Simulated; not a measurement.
`C[NH][GeH2][CH3]` + `[OH][GaH][OH]` → `C[O][GaH][OH]` + `C[NH][GeH3]`  (substitution at a C–Ge bond)

Isolated molecules relaxed with PBE0-D4/def2-TZVP; ΔE leaves out vibrations. CBS: MP2 limit from def2 TZ/QZ plus the TZ coupled-cluster correction, frozen cores. DFT in def2-TZVPP. For Ga, Ge outer-core shells are correlated without core-valence functions, which leaves a few kJ/mol of doubt a bond. Scalar relativity is left out up to krypton. One conformer a species, not always the lowest.

| level | ΔE (kJ/mol) | difference from CCSD(T)/CBS |
| --- | --- | --- |
| PBE-D4 | 89.1 | -7.9 |
| revPBE-D4 | 87.8 | -9.2 |
| BHLYP-D4 | 86.0 | -11.0 |
| ωB97X-V | 87.8 | -9.2 |
| revPBE | 88.6 | -8.4 |
| r2SCANh | 91.7 | -5.3 |
| CCSD/def2-SVP | 72.9 | -24.1 |
| CCSD/def2-TZVPP | 93.8 | -3.2 |
| SCS-MP2/def2-QZVPP | 96.4 | -0.6 |
| MP2/CBS(def2) | 105.3 | 8.3 |
| CCSD(T)/CBS | 97.0 | 0 |

Largest T1 diagnostic among the species: 0.015.

At CCSD(T), def2-SVP lies −24.3 kJ/mol from the extrapolated value and def2-TZVPP −2.3 kJ/mol. In def2-TZVPP, CCSD(T) changes the Hartree–Fock value by +14.5 kJ/mol (the triples alone add +0.9 kJ/mol) and MP2 changes it by +22.8 kJ/mol. Leaving LDA and LC-ωPBE aside and taking each functional with its dispersion term where it has one, the values, not all of them listed here, spread over 12.8 kJ/mol, from BLYP-D4 to PBE-QIDH.

CCSD(T)/CBS has its own doubt, a few kJ/mol and more with outer-core shells, so smaller differences from it don't rank the levels.

Wall times of runs on species here (6 to 13 atoms): LC-wPBE/def2-TZVPP single point (2 runs), 1 to 2.7 s each on 2 to 4 threads; PBE0-D4/def2-TZVP vibrational analysis (4 runs), 31 s to 3.3 min each on 2 to 4 threads, plus one NVIDIA H100 GPU for one of the runs. They ran on AMD EPYC 7R13 or Arm Neoverse V1 (where recorded). Some hosts and some GPUs were shared, and the program was a development build.
